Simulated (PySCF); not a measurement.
Isomers of C7H10O, mass 110.073 u with the commonest isotopes. Method used: PBE0/def2-SVPD in PySCF (dipole) on a GFN2-xTB geometry, gas phase. One conformer each, none proved a minimum here; rigid rotors.

Question: Order these by radius of gyration √(Σ m r²/M), smallest first.
A. `[CH2:1]=[CH:2]/[CH:3]=[C:4]1\[CH2:5][C@H:6]1[CH2:7][OH:8]` with C1–C2–C3–C4 179°, C5–C6–C7–O8 -79°, C6–C7–O8–H -56°
B. `CC1=C(C)OC=CC1`
C. `O=C1[C@H]2CC[C@@H]1CC2`
D. `[CH3:1][O:2][C:3]1=[CH:4][CH:5]=[CH:6][CH2:7][CH2:8]1` with C1–O2–C3–C4 1°, C3–C4–C5–C6 14°, C5–C6–C7–C8 -32°, C6–C7–C8–C3 45°, O2–C3–C8–C7 150°

Answer: C (1.690 Å), B (1.893 Å), D (1.996 Å), A (2.492 Å).

Question: Order these by rotational constant A, largest first.
A. `[CH3:1][O:2][C:3]1=[CH:4][CH:5]=[CH:6][CH2:7][CH2:8]1` with C1–O2–C3–C4 1°, C3–C4–C5–C6 14°, C5–C6–C7–C8 -32°, C6–C7–C8–C3 45°, O2–C3–C8–C7 150°
B. `[CH2:1]=[CH:2]/[CH:3]=[C:4]1\[CH2:5][C@H:6]1[CH2:7][OH:8]` with C1–C2–C3–C4 179°, C5–C6–C7–O8 -79°, C6–C7–O8–H -56°
C. `C1[C@H]2CC[C@H](C2=O)C1`
D. `CC1=C(C)OC=CC1`

Answer: B (7444 MHz), A (4558 MHz), D (2935 MHz), C (2823 MHz).

Question: Order these by rotational constant B, smallest first.
A. `[CH2:1]=[CH:2]/[CH:3]=[C:4]1\[CH2:5][C@H:6]1[CH2:7][OH:8]` with C1–C2–C3–C4 179°, C5–C6–C7–O8 -79°, C6–C7–O8–H -56°
B. `[CH3:1][O:2][C:3]1=[CH:4][CH:5]=[CH:6][CH2:7][CH2:8]1` with C1–O2–C3–C4 1°, C3–C4–C5–C6 14°, C5–C6–C7–C8 -32°, C6–C7–C8–C3 45°, O2–C3–C8–C7 150° (1-methoxy-1,3-cyclohexadiene)
C. `O=C1[C@H]2CC[C@@H]1CC2`
D. `CC1=C(C)OC=CC1`

Answer: A (799.1 MHz), B (1503 MHz), D (2226 MHz), C (2342 MHz).

```json
{"SMILES": "O=C1[C@H]2CC[C@@H]1CC2", "point group": "C2v", "Ia (u·Å²)": "179.03", "Ib (u·Å²)": "215.81", "Ic (u·Å²)": "234.25", "κ": "-0.45", "μa (D)": "3.23", "μb (D)": "0.01", "μc (D)": "0.00"}
{"SMILES": "CC1=C(C)OC=CC1", "point group": "near Cs", "Ia (u·Å²)": "172.16", "Ib (u·Å²)": "227.05", "Ic (u·Å²)": "389.82", "κ": "0.13", "μa (D)": "0.48", "μb (D)": "0.72", "μc (D)": "0.01"}
{"SMILES": "COC1=CC=CCC1", "point group": "C1", "Ia (u·Å²)": "110.88", "Ib (u·Å²)": "336.32", "Ic (u·Å²)": "429.68", "κ": "-0.81", "μa (D)": "0.78", "μb (D)": "0.31", "μc (D)": "0.15"}
{"SMILES": "C=C/C=C1\\C[C@H]1CO", "point group": "C1", "Ia (u·Å²)": "67.89", "Ib (u·Å²)": "632.47", "Ic (u·Å²)": "666.76", "κ": "-0.99", "μa (D)": "0.38", "μb (D)": "0.06", "μc (D)": "1.43"}
```

Time and hardware: 4 timed runs behind this (TDDFT PBE0/def2-SVPD; inputs of 18 atoms) needed 57 s to 1.9 min of wall time each, on one thread of Arm Neoverse N1 (where recorded). Some hosts were shared with other jobs.
